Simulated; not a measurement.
The same redistribution along the group F, Cl, Br.

Computed with an electronic-structure code on PBE0-D4/def2-TZVP structures; ΔE is electronic, products minus reactants. CCSD(T)/CBS adds triple-zeta CCSD(T) − MP2 to the extrapolated MP2 energy (def2 sets, frozen cores). DFT in def2-TZVPP. B3LYP here is the variant with VWN-RPA as its local correlation; programs differ in this. Elements past krypton have def2 core potentials. For Br, Ga, In outer-core shells are correlated without core-valence functions, which leaves a few kJ/mol of doubt a bond. Scalar relativity is left out up to krypton. One conformer a species, not always the lowest.

```tsv
reaction	B3LYP-D4 (eV)	B2PLYP (eV)	ωB97M-V (eV)	CCSD(T)/CBS(def2) (eV)
`[OH][Ga]([F])[SH]` + `C[N](C)[InH2]` → `[OH][GaH][F]` + `C[N](C)[InH][SH]`	-0.04	-0.04	-0.04	-0.08
`[OH][Ga]([SH])[Cl]` + `C[N](C)[InH2]` → `[OH][GaH][Cl]` + `C[N](C)[InH][SH]`	-0.07	-0.08	-0.09	-0.11
`[OH][Ga]([SH])[Br]` + `C[N](C)[InH2]` → `[OH][GaH][Br]` + `C[N](C)[InH][SH]`	-0.13	-0.14	-0.15	-0.16
```

Largest T1 diagnostic: 0.017, for `C[N](C)[InH2]`.

Wall-clock times of runs on species here: PBE0-D4/def2-TZVP vibrational analysis (5 runs), 43 s to 2.3 min each. They ran on 2 to 4 threads of Intel Xeon Platinum 8175M (where recorded). Some shared hosts; development build.
